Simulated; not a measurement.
Consider the substitution at a C–O bond: `C[O][Zn][NH2]` + `C[Si](N)(O)Cl` → `CO[Si](C)(N)Cl` + `[NH2][Zn][OH]`.

Gas-phase electronic energies from the program, PBE0-D4/def2-TZVP geometries. CCSD(T)/CBS adds triple-zeta CCSD(T) − MP2 to the extrapolated MP2 energy (def2 sets, frozen cores). Scalar relativity is left out up to krypton. One conformer a species, not always the lowest.

```
             level  ΔE (kcal/mol)
    MP2/def2-TZVPP           -3.4
CCSD(T)/def2-TZVPP           -3.0
```

Problem. What does CCSD(T)/CBS give? (An estimate is asked.)

Solution. The program gave: -3.2 kcal/mol. The listed levels differ from it by -0.2, 0.2 kcal/mol.

Largest T1 diagnostic among the species: 0.017.

In def2-TZVPP, CCSD(T) changes the Hartree–Fock value by −1.4 kcal/mol (the triples alone add −0.1 kcal/mol) and MP2 changes it by −1.8 kcal/mol. The D4 term adds −1.1 kcal/mol with B3LYP and −0.6 kcal/mol with PBE0; it sums over pairs of atoms, weighted by their polarisabilities, and B3LYP, whose exchange is more repulsive, gets the larger term.

B3LYP here is the variant with VWN-RPA as its local correlation; programs differ in this.

CCSD(T)/CBS has its own doubt, a few kJ/mol, so smaller differences from it don't rank the levels.

Wall-clock times of runs on species here: CCSD(T)/def2-TZVPP single point (2 runs), 4.8 s to 3.1 min each. They ran on 2 to 4 threads of AMD EPYC 7R13 or Arm Neoverse V1, plus one NVIDIA H100 GPU for one of the runs. Shared hosts and GPUs; development build.
